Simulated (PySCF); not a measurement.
# How methods differ on the excitation energy of Po

Po [Xe] 4f14 5d10 6s2 6p4 (3P) → Po [Xe] 4f14 5d10 6s1 6p4 7s1 (5P), as a difference of total energies. Calculation: PySCF 2.14, in aug-cc-pVTZ-DK3 (9s8p6d3f, 84 functions); the spin-free X2C one-electron Hamiltonian (Gaussian nucleus). Correlated levels: valence: [Xe] 4f14 5d10 frozen. The calculations carry no spin-orbit coupling.

```tsv
method	excitation energy (eV)
UHF	15.526
LDA	16.788
PBE	16.473
PBE0	16.479
r2SCAN	16.549
TPSS	16.544
B3LYP	16.695
MP2 (valence)	15.453
SCS-MP2 (valence)	15.561
```

Q: How much does correlation contribute at MP2 (valence)?

A: 15.453 − (15.526) = -0.073 eV, measured against UHF.

Spin-orbit coupling is strong in these open shells (close to jj coupling). The scalar numbers leave it out and a first-order estimate fails, so it can dominate the gap to the real levels.

The upper state lies above the first ionisation limit, where it may autoionise and the basis confines it. A Rydberg-like electron needs more diffuse functions than a valence basis has.

The promoted electron is Rydberg-like, and one or two diffuse shells describe it only roughly, which tends to raise the upper state.
